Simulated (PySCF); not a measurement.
Isomers of C4H14N2Si.

All values: PBE0/pcSseg-1 (PySCF) at GFN2-xTB geometries, gas phase, one conformer each.

Task: Rank by the highest Hirshfeld charge on any atom, lowest value first.
A. `[CH3:1][N:2]([CH3:3])[SiH2:4][N:5]([CH3:6])[CH3:7]` with C1–N2–Si4–N5 161°, N2–Si4–N5–C6 161°
B. `[CH3:1][CH:2]([CH3:3])[N:4]([CH3:5])[NH:6][SiH3:7]` with C1–C2–N4–C5 166°, C2–N4–N6–Si7 133°
C. `[CH3:1][CH2:2][CH2:3][N:4]([SiH3:5])[NH:6][CH3:7]` with C1–C2–C3–N4 -173°, C2–C3–N4–Si5 81°, C3–N4–N6–C7 107°

Result: C (+0.329 e), B (+0.340 e), A (+0.381 e).

Task: Rank by HOMO–LUMO gap, lowest first.
A. `[CH3:1][CH2:2][CH2:3][N:4]([CH3:5])[NH:6][SiH3:7]` with C1–C2–C3–N4 178°, C2–C3–N4–C5 -171°, C3–N4–N6–Si7 -140°
B. `[CH3:1][C:2]([CH3:3])([CH3:4])[NH:5][NH:6][SiH3:7]` with C2–N5–N6–Si7 114°
C. `[CH3:1][CH2:2][CH2:3][N:4]([SiH3:5])[NH:6][CH3:7]` with C1–C2–C3–N4 -173°, C2–C3–N4–Si5 81°, C3–N4–N6–C7 107°

Result: B (6.52 eV), C (7.12 eV), A (7.35 eV).

Task: Rank by the highest IAO charge on any atom, lowest value first.
A. `[CH3:1][N:2]([CH3:3])[SiH2:4][N:5]([CH3:6])[CH3:7]` with C1–N2–Si4–N5 161°, N2–Si4–N5–C6 161°
B. `[CH3:1][CH2:2][CH2:3][N:4]([SiH3:5])[NH:6][CH3:7]` with C1–C2–C3–N4 -173°, C2–C3–N4–Si5 81°, C3–N4–N6–C7 107°
C. `[CH3:1][CH:2]([CH3:3])[N:4]([CH3:5])[NH:6][SiH3:7]` with C1–C2–N4–C5 166°, C2–N4–N6–Si7 133°
D. `[CH3:1][C:2]([CH3:3])([CH3:4])[NH:5][NH:6][SiH3:7]` with C2–N5–N6–Si7 114°

Result: B (+0.707 e), D (+0.737 e), C (+0.761 e), A (+0.990 e).

All values together:

```
          SMILES  μ (D)  HOMO (eV)  LUMO (eV)  lowest IAO charge (e)  highest IAO charge (e)  lowest Hirshfeld charge (e)  highest Hirshfeld charge (e)
  CCCN(C)N[SiH3]   1.39      -6.57       0.78             -0.590 (N)             +0.759 (Si)                   -0.191 (N)                   +0.340 (Si)
CN(C)[SiH2]N(C)C   0.52      -6.21       1.20             -0.509 (N)             +0.990 (Si)                   -0.170 (N)                   +0.381 (Si)
CC(C)(C)NN[SiH3]   0.31      -6.00       0.52             -0.599 (N)             +0.737 (Si)                   -0.197 (N)                   +0.342 (Si)
  CCCN([SiH3])NC   0.63      -6.34       0.78             -0.433 (N)             +0.707 (Si)                   -0.137 (N)                   +0.329 (Si)
CC(C)N(C)N[SiH3]   1.52      -6.37       0.73             -0.590 (N)             +0.761 (Si)                   -0.191 (N)                   +0.340 (Si)
```

Conformers: `[CH3:1][CH2:2][CH2:3][N:4]([CH3:5])[NH:6][SiH3:7]` with C1–C2–C3–N4 178°, C2–C3–N4–C5 -171°, C3–N4–N6–Si7 -140°; `[CH3:1][N:2]([CH3:3])[SiH2:4][N:5]([CH3:6])[CH3:7]` with C1–N2–Si4–N5 161°, N2–Si4–N5–C6 161°; `[CH3:1][C:2]([CH3:3])([CH3:4])[NH:5][NH:6][SiH3:7]` with C2–N5–N6–Si7 114°; `[CH3:1][CH2:2][CH2:3][N:4]([SiH3:5])[NH:6][CH3:7]` with C1–C2–C3–N4 -173°, C2–C3–N4–Si5 81°, C3–N4–N6–C7 107°; `[CH3:1][CH:2]([CH3:3])[N:4]([CH3:5])[NH:6][SiH3:7]` with C1–C2–N4–C5 166°, C2–N4–N6–Si7 133°.

Time and hardware: 5 timed runs behind this (PBE0/pcSseg-1 NMR shielding; inputs of 21 atoms) took 27 s to 2.2 min of wall time each (median 61 s), on one thread of various Intel Xeon processors (where recorded). Some hosts were shared, so the times are rough.
